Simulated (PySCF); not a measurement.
Ge(H)(F)2(Me) (CH₄F₂Ge), SMILES [CH3][GeH]([F])[F]. Heavy atoms are numbered as in [GeH:1]([CH3:2])([F:3])[F:4]. Hydrogens are named by the atom that carries them.

Coordinates come from a B3LYP-D3(BJ)/def2-SVP optimisation.

Computed with PBE/def2-TZVP (PySCF).

ESP charges are fitted to the potential on shells at 1.4 to 2.0 van der Waals radii. Atomic charges (e), one atom of each kind:

| atom | Mulliken | meta-Löwdin | ESP fit | Löwdin | IAO |
|---|---|---|---|---|---|
| Ge1 (GeH) | 0.72 | 1.17 | 0.86 | 0.38 | 1.29 |
| C2 (CH3) | -0.49 | -0.58 | -0.76 | -0.49 | -0.72 |
| F3 | -0.34 | -0.48 | -0.33 | -0.12 | -0.50 |
| H on Ge1 | -0.01 | -0.07 | -0.09 | -0.05 | -0.10 |
| H on C2 | 0.15 | 0.15 | 0.21 | 0.14 | 0.18 |
